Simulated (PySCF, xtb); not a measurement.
C₂H₆F₂Si, SMILES C[C@@H](F)[SiH2]F. The values are those of a single conformer.

Harmonic wavenumbers (cm⁻¹) from GFN2-xTB (xtb 6.7.1) at its own minimum, in rising order: 38, 144, 198, 247, 285, 415, 518, 573, 665, 717, 744, 831, 909, 999, 1067, 1120, 1250, 1285, 1403, 1480, 1499, 2343, 2379, 2899, 3029, 3042, 3051.

**Question.** What does PBE-D3(BJ)/def2-SVP (PySCF) give at its own minimum? (Estimate from the structure and the level; the computed values follow.)

**Answer.** 71, 130, 209, 269, 277, 409, 553, 680, 725, 833, 865, 897, 917, 971, 1051, 1101, 1229, 1287, 1336, 1400, 1427, 2169, 2193, 2948, 2970, 3061, 3068. Paired by order, the mean absolute difference is 52 cm⁻¹ and the zero-point energies are 47.4 and 47.2 kcal/mol.
